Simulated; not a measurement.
Problem. Coulomb parameter of the 4f shell of the neodymium ion Nd3+ in the model configuration [Xe] 4f2 6s1, as a second difference U = [E(n + 1) + E(n - 1) - 2 E(n)] / (1)^2 with all orbitals relaxed. "Bare": the charge of the atom changes with n. "Screened": the 6s shell takes up the change at fixed total charge, which measures U(4f,4f) + U(6s,6s) - 2 U(4f,6s). All-electron calculation, scalar-relativistic Kohn-Sham, PBE, spin-unpolarised, spherical densities, finite nucleus; Fermi nuclear charge, rms radius 4.9123 fm. Program: a radial shooting solver on a logarithmic mesh with Libxc functionals. Estimate both.

Solution. U(bare) = 19.226 eV, U(screened by 6s) = 8.280 eV, against the Slater integral F0(4f,4f) = 27.720 eV with frozen orbitals.

Run times: 5 timed runs behind this needed 0.12 to 0.13 s of wall time each (median 0.12 s), on one thread (processor not recorded).
